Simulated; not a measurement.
Q: Species: Hs. Configuration: [Rn] 5f14 6d6 7s2 (the NIST ground configuration). Calculated with a radial shooting solver on a logarithmic mesh with Libxc functionals: Dirac Kohn-Sham, PBE, spin-unpolarised, spherical densities, finite nucleus; open shells fill j = l - 1/2 first; Fermi nuclear charge, rms radius 5.97 fm (estimated from 0.836 A^(1/3) + 0.57 fm). Some entries of the table are withheld. Estimate them.

orbital  occ.  eigenvalue (eV)  <r> (bohr)  r(max) (bohr)
1s1/2       2        -173472.1         (1)       0.005810
2s1/2       2        -34621.27     0.04319        0.03715
2p1/2       2        -33672.47     0.03386        0.02481
2p3/2       4        -24840.54     0.04655        0.03611
3s1/2       2        -9172.279      0.1139         0.1064
3p1/2       2        -8713.547      0.1056        0.09709
3p3/2       4        -6596.362      0.1282         0.1191
3d3/2       4              (2)      0.1095        0.09031
3d5/2       6              (3)      0.1158        0.09579
4s1/2       2        -2557.779      0.2447         0.2356
4p1/2       2        -2336.323      0.2404         0.2300
4p3/2       4        -1742.264      0.2822         0.2706
4d3/2       4        -1396.195      0.2741         0.2566
4d5/2       6        -1296.581      0.2855         0.2673
4f5/2       6              (4)      0.2655         0.2199
4f7/2       8              (5)      0.2708         0.2244
5s1/2       2        -632.5140      0.4883         0.4722
5p1/2       2        -535.8876      0.4981         0.4779
5p3/2       4        -371.3357      0.5824         0.5557
5d3/2       4        -230.3505      0.6225         0.5785
5d5/2       6        -206.5987      0.6490         0.6013
6s1/2       2        -103.0739       1.029         0.9563
6p1/2       2         -70.6240       1.114          1.014
5f5/2       6         -44.1258      0.7939         0.6645
6p3/2       4         -40.2885       1.368          1.218
5f7/2       8         -39.6407      0.8147         0.6781
7s1/2       2          -7.5324         (6)          2.368
6d3/2       4          -6.0312       2.003          1.546
6d5/2       2          -4.1597       2.210          1.655

A: 
(1) 1s1/2 <r> (bohr): 0.01052
(2) 3d3/2 eigenvalue (eV): -5876.521
(3) 3d5/2 eigenvalue (eV): -5498.246
(4) 4f5/2 eigenvalue (eV): -841.3752
(5) 4f7/2 eigenvalue (eV): -812.5371
(6) 7s1/2 <r> (bohr): 2.807

The calculation behind this took 0.25 s on one thread (processor not recorded).
